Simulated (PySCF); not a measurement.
# SMILES O(C=O)C1OCCO1, C4H6O4

Molfile (atoms numbered from 1):
```
C4H6O4
     RDKit          3D

 14 14  0  0  0  0  0  0  0  0999 V2000
    3.0838   -0.7046    0.2616 O   0  0  0  0  0  0  0  0  0  0  0  0
    2.3059   -0.7381    1.1688 C   0  0  0  0  0  0  0  0  0  0  0  0
    0.9778   -0.6337    1.0724 O   0  0  0  0  0  0  0  0  0  0  0  0
    0.4153   -0.4403   -0.2367 C   0  0  0  0  0  0  0  0  0  0  0  0
    0.2356    0.9023   -0.4610 O   0  0  0  0  0  0  0  0  0  0  0  0
   -1.0682    1.2488   -0.0279 C   0  0  0  0  0  0  0  0  0  0  0  0
   -1.7164   -0.1042    0.3028 C   0  0  0  0  0  0  0  0  0  0  0  0
   -0.8111   -1.0399   -0.2519 O   0  0  0  0  0  0  0  0  0  0  0  0
    2.5811   -0.8756    2.2358 H   0  0  0  0  0  0  0  0  0  0  0  0
    1.0916   -0.8745   -0.9834 H   0  0  0  0  0  0  0  0  0  0  0  0
   -1.0218    1.9134    0.8490 H   0  0  0  0  0  0  0  0  0  0  0  0
   -1.5769    1.7811   -0.8464 H   0  0  0  0  0  0  0  0  0  0  0  0
   -2.6978   -0.2516   -0.1675 H   0  0  0  0  0  0  0  0  0  0  0  0
   -1.8116   -0.2593    1.3905 H   0  0  0  0  0  0  0  0  0  0  0  0
  1  2  2  0
  2  3  1  0
  3  4  1  0
  4  5  1  0
  5  6  1  0
  6  7  1  0
  7  8  1  0
  8  4  1  0
  2  9  1  0
  4 10  1  0
  6 11  1  0
  6 12  1  0
  7 13  1  0
  7 14  1  0
M  END
```

The calculation used quadratic response B3LYP/aug-cc-pVDZ first hyperpolarisability, Taylor convention, gas phase in PySCF. Geometry: PBE0-D3(BJ)/def2-SVP.

(1) Give β for the processes computed.

(2) Which lowest excitations, dipole and polarisabilities go with it?

## Answers

(1) In au, Taylor convention; the vector part is βᵢ = ⅓ Σⱼ (βᵢⱼⱼ + βⱼᵢⱼ + βⱼⱼᵢ); β∥ is 3/5 of the vector part along the dipole, the dipole points from − to +:
```tsv
process	λ (nm)	β vector norm	β∥	β HRS	depolarisation ratio
static β(0;0,0)	∞	156.0	-59.2	60.5	6.45
second harmonic β(−2ω;ω,ω)	1550	164.9	-61.1	64.1	6.43
Pockels β(−ω;ω,0)	1550	158.9	-59.8	–	–
second harmonic β(−2ω;ω,ω)	1064	176.1	-63.4	68.5	6.41
Pockels β(−ω;ω,0)	1064	162.2	-60.6	–	–
second harmonic β(−2ω;ω,ω)	694.3	212.2	-69.6	83.0	6.34
Pockels β(−ω;ω,0)	694.3	171.3	-62.5	–	–
```

(2) S1 5.72 eV (f = 0.002); S2 6.68 eV (f = 0.033); S3 6.72 eV (f = 0.001); dipole 3.59 D; isotropic α 62.7 au static, 62.9 au at 1550 nm, 63.1 au at 1064 nm, 63.5 au at 775 nm, 63.7 au at 694.3 nm, 64.5 au at 532 nm, 67.2 au at 347.1 nm.

The PySCF run behind this (14 atoms in its input) took 64 s (wall time) on one thread of Arm Neoverse V1, with a peak memory of 0.82 GiB. The host was shared with other jobs.
